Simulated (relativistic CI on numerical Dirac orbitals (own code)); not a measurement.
# Hyperfine structure of Pa⁷³⁺, mass number 231

Computed by Dirac-Coulomb-Breit CI, orbitals from a KLI potential per configuration, a model potential for QED, unscaled Slater integrals (own radial code, finite nucleus).

Configurations in the expansion (outside the closed core [Ne]): 3s2 3p6, 3s2 3p5 3d, 3s 3p6 3d, 3s2 3p5 4s, 3s2 3p5 4p, 3s2 3p5 4d, 3s2 3p5 4f, 3s 3p6 4s, 3p6 3d2, 3p5 3d3, 3p5 3d2 4s, 3p5 3d2 4p, 3p5 3d2 4d, 3p5 3d2 4f, 3p6 3d 4s, 3p5 3d 4s2, 3p5 3d 4s 4p, 3p5 3d 4s 4d, 3p5 3d 4s 4f. Double excitations out of closed p, d and f shells are left out; levels of such configurations are missing from the list, as are those of other unlisted configurations, and high levels can miss mixing partners.

Nuclear spin I = 3/2, μ = 1.99 μN, Q = -1.72 b (tables of Stone and Pyykkö). The electronic factors are computed for point nuclear moments, without core polarisation or the Bohr-Weisskopf and QED corrections.

```csv
Level,E (Ry),A (GHz),B (GHz)
3s2 3p5 3d 3P°_1,24.083,431.9,-500
3s2 3p5 3d 3F°_3,24.286,447.3,1320
3s2 3p5 3d 3D°_2,24.732,447.9,37.2
3s2 3p5 3d 3F°_4,38.626,292.2,1280
3s2 3p5 3d 3D°_3,40.247,254.1,-574
3s2 3p5 3d 1P°_1,43.089,-215.4,38.1
3s2 3p5 3d 3F°_2,94.210,2234,-328
3s 3p6 3d 3D_1,116.915,-5383,-147
```

Levels with J = 0, under 50 % of one LS term, or S terms without an open s electron are left out. Small factors come from cancelling terms and can be off by tens of per cent or more.

At this charge energies of transitions that change n are usually good to better than 1 %, and those within a shell (Δn = 0) to a few per cent.

**Question.** Give the hyperfine levels of 3s2 3p5 3d 3F°_2 relative to its centre of gravity.

**Answer.** With K = F(F + 1) − I(I + 1) − J(J + 1), E = AK/2 + B[¾K(K + 1) − I(I + 1)J(J + 1)]/[2I(2I − 1)J(2J − 1)]: F = 1/2: -10340, F = 3/2: -6702, F = 5/2: -912.1, F = 7/2: 6620 GHz.

LS names give the leading component of a level, which can be under half, so a name can repeat, a term be missing and a line seem to break the LS rules.

The calculation behind this took 2.1 s of wall time on one thread of Intel Xeon Platinum 8488C (Sapphire Rapids). The host was shared with other jobs.
